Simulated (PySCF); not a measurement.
# Computed vibrations of [Gd(HCOO)2]+

[Gd(HCOO)2]+ (singlet in the valence; each metal's 4f electrons, 7 of them, lie in its core potential, out of spins and levels). PySCF 2.14.0, RKS B3LYP, Gd lcecp-1-SVP with ECP53, O def2-SVP, C def2-SVP, H def2-SVP; non-relativistic Hamiltonian with scalar-relativistic core potentials where named; density fitting; no spin-orbit coupling. Central differences of gradients.

```xyz
9

Gd    0.0000    0.0000    0.0000
O     0.7796    0.7796    1.9882
O    -0.7796   -0.7796    1.9882
C     0.0000    0.0000    2.6314
H     0.0000    0.0000    3.7379
O     0.7796   -0.7796   -1.9882
O    -0.7796    0.7796   -1.9882
C     0.0000    0.0000   -2.6314
H     0.0000    0.0000   -3.7379
```

Run from Python with OMP_NUM_THREADS=2. Where DIIS fails, smearing, a level shift and second-order steps follow.
It took 93 s on 2 threads of Arm Neoverse V1, on a shared host.

Q: What are the harmonic wavenumbers and infrared intensities?

A: Modes are labelled in D2d; negative numbers are unstable modes, those under 60 cm⁻¹ near the noise; a finer grid moves soft modes by up to 10 cm⁻¹.
```tsv
cm⁻¹	km/mol	symmetry
-28	–	e
-28	–	e
93	0.0	b1
256	33.0	e
256	33.0	e
325	0.0	a1
342	12.4	e
342	12.4	e
385	153.7	b2
814	177.0	b2
838	0.0	a1
1075	0.0	e
1075	0.0	e
1316	115.9	e
1316	115.9	e
1384	382.4	b2
1390	0.0	a1
1537	299.7	e
1537	299.7	e
3114	7.8	b2
3114	0.0	a1
```

Q: Is this a minimum?

A: Probably not: 2 unstable, though so soft as to be near the noise; the lowest moves the atoms so:
```
Gd  -0.13  0.00  0.00
O    0.18 -0.04 -0.15
O    0.18 -0.04  0.15
C    0.30 -0.05  0.00
H    0.53 -0.05  0.00
O    0.18  0.03  0.15
O    0.18  0.03 -0.15
C    0.30  0.04  0.00
H    0.53  0.03  0.00
```

An lcecp potential fixes the number of 4f electrons, so in runs with it no electron can move into or out of that shell.
